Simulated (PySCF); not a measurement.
ethylmethylamine (C$_{3}$H$_{9}$N), singlet, geometry from GFN2-xTB; PySCF with CAMB3LYP/6-31G.

This input is right and runs as meant.

Here is a job for PySCF.
```python
from pyscf import gto, scf, dft

mol = gto.Mole()
mol.atom = '''
    C    -1.874005   -0.074415    0.259266
    C    -0.479674   -0.523144   -0.153579
    N     0.484968    0.532568    0.091661
    C     1.838812    0.155772   -0.251606
    H    -2.129173    0.850176   -0.251081
    H    -2.606847   -0.834892    0.002449
    H    -1.917267    0.100445    1.332520
    H    -0.218663   -1.459618    0.374707
    H    -0.462663   -0.735245   -1.227576
    H     0.443269    0.803098    1.070759
    H     2.508141    0.981452   -0.016887
    H     1.885845   -0.036069   -1.324249
    H     2.191792   -0.746607    0.273242
'''
mol.basis = '6-31g'
mol.charge = 0
mol.spin = 0
mol.verbose = 5
mol.build()

mf = dft.RKS(mol)
mf.xc = 'camb3lyp'
mf.kernel()
```

It converges to -174.31948 Eh.

Edit:
```diff
 mol.spin = 0
+mol.max_memory = 4
 mol.build()
```

Q: What happens when this is run?

A: max_memory was typed in GB, but PySCF reads MB. The program accepts it and gives the same energy as the correct input, -174.31948 Eh, so here the slip does no harm.

Edit:
```diff
 mf = dft.RKS(mol)
-mf.xc = 'camb3lyp'
+mf.func = 'camb3lyp'
 mf.kernel()
```

Q: What does the program do after this edit?

A: The functional was set on a name that is no attribute, so the default LDA ran. The run ends without an error, but with the wrong result: -172.82109 Eh against -174.31948 Eh for the correct input (940.3 kcal/mol). Signs: functional in use LDA,VWN in place of camb3lyp.

Edit:
```diff
 mf.xc = 'camb3lyp'
+mf.disp = 'd3-bj'
 mf.kernel()
```

Q: What happens when this is run?

A: The dispersion key is misspelt. The program stops before any SCF cycle: `ValueError: Unknown dispersion version d3-bj.`.
